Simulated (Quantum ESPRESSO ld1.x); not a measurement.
Values are calculated unless marked as measured or tabulated.
Species: the astatine ion At3+. Configuration: [Hg] 6p2.

Level of theory: scalar-relativistic Kohn-Sham, PBE, spin-unpolarised, spherical densities, point nucleus (ld1.x of Quantum ESPRESSO 7.5).

Energy parts (hartree):
| part | energy |
|---|---|
| total | -22865.841 |
| kinetic | 26142.223 |
| electron-nucleus | -57223.646 |
| Hartree | 8625.774 |
| exchange-correlation | -410.192 |

Orbitals (lengths in bohr, moments of r in powers of bohr; r(90%) holds 90 % of the orbital's charge):
| orbital | occ. | eigenvalue (hartree) | r(90%) |
|---|---|---|---|
| 1s | 2 | -3527.04 | 0.0281 |
| 2s | 2 | -640.323 | 0.100 |
| 2p | 6 | -544.553 | 0.0961 |
| 3s | 2 | -157.078 | 0.243 |
| 3p | 6 | -129.918 | 0.252 |
| 3d | 10 | -103.540 | 0.237 |
| 4s | 2 | -37.8519 | 0.520 |
| 4p | 6 | -28.9606 | 0.562 |
| 4d | 10 | -19.0773 | 0.603 |
| 4f | 14 | -8.26543 | 0.657 |
| 5s | 2 | -7.96668 | 1.12 |
| 5p | 6 | -5.40362 | 1.28 |
| 5d | 10 | -2.55825 | 1.65 |
| 6s | 2 | -1.73767 | 2.63 |
| 6p | 2 | -1.18710 | 3.24 |

The highest occupied level is 6p at -32.303 eV. For comparison, the ionisation energy in NIST's Atomic Spectra Database is 39.650 eV (semi-empirical). In exact Kohn-Sham theory the highest level is minus the ionisation energy, but local and semilocal functionals leave it too shallow, through self-interaction and a potential that decays too fast; potentials with the right tail come closer.

Beside tabulated values, note that spin-unpolarised runs miss the spin-polarisation part of the exchange energy of open shells, and scalar-relativistic runs lack spin-orbit coupling.

Time and hardware: the calculation behind this needed 1.6 s of wall time on one thread (processor not recorded).
